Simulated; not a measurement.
The numbers below are computed, except where a source is named.
The protactinium ion Pa3+, 88 electrons, occupied as [Rn] 5f1 7p1 (not the ground configuration).

Code: a radial shooting solver on a logarithmic mesh with Libxc functionals. Model: scalar-relativistic Kohn-Sham, PBE, spin-polarised, spherical densities, point nucleus; open shells are filled with parallel spins first (spin-orbit coupling, left out, can overturn this in heavy ions).

Energy parts (eV):
| part | energy |
|---|---|
| total | -740264.15 |
| kinetic | 867825.65 |
| electron-nucleus | -1868920.35 |
| Hartree | 273393.00 |
| exchange-correlation | -12562.44 |

Orbitals (lengths in bohr, moments of r in powers of bohr; <r^-3> diverges for s and p1/2):
orbital  occ.  eigenvalue (eV)      <r^2>      <r>  <r^-3>
1s up       1        -113085.1  0.0002694  0.01386       -
1s down     1        -113085.1  0.0002694  0.01386       -
2s up       1        -21080.09   0.004033  0.05821       -
2s down     1        -21080.09   0.004033  0.05821       -
2p up       3        -17571.25   0.003591  0.05413   45380
2p down     3        -17571.24   0.003591  0.05413   45380
3s up       1        -5324.802    0.02584   0.1502       -
3s down     1        -5324.708    0.02584   0.1502       -
3p up       3        -4348.526    0.02763   0.1543   10960
3p down     3        -4348.428    0.02763   0.1543   10960
3d up       5        -3490.201    0.02299   0.1403    1229
3d down     5        -3490.125    0.02299   0.1403    1229
4s up       1        -1369.592     0.1197   0.3258       -
4s down     1        -1369.525     0.1197   0.3258       -
4p up       3        -1050.699     0.1395   0.3506    2864
4p down     3        -1050.642     0.1395   0.3506    2863
4d up       5        -725.8007     0.1526   0.3642   291.9
4d down     5        -725.7388     0.1526   0.3642   291.8
4f up       7        -379.6967     0.1538   0.3622   64.75
4f down     7        -379.6018     0.1538   0.3622   64.75
5s up       1        -325.3755     0.5190   0.6816       -
5s down     1        -325.0513     0.5184   0.6812       -
5p up       3        -227.5582     0.6603   0.7673   666.2
5p down     3        -227.1196     0.6593   0.7667   667.6
5d up       5        -123.5124     0.9258   0.9033   55.02
5d down     5        -122.9327     0.9240   0.9023   55.21
6s up       1         -74.3439      2.436    1.479       -
6s down     1         -73.6269      2.441    1.481       -
6p up       3         -49.7038      3.519    1.775   119.4
6p down     3         -49.0726      3.524    1.777   118.6
5f up       1         -30.9208      2.333    1.398   5.547
5f down     0         -30.2241      2.336    1.399   5.555
7p up       1         -18.2899      17.05    3.928   24.07

The highest occupied level is 7p up at -18.290 eV. The configuration is held as typed, so some empty levels lie below it. Spin moment in Bohr magnetons: 2. Summed over all electrons, <r^2> = 64.87 bohr^2, which gives a Langevin (diamagnetic) susceptibility term of -51.4 x 10^-6 cm^3/mol.

Run on one thread of a shared host, so times are rough (Arm Neoverse V2): 0.36 s of CPU time, 0.36 s wall, 15 iterations on 2585 mesh points.
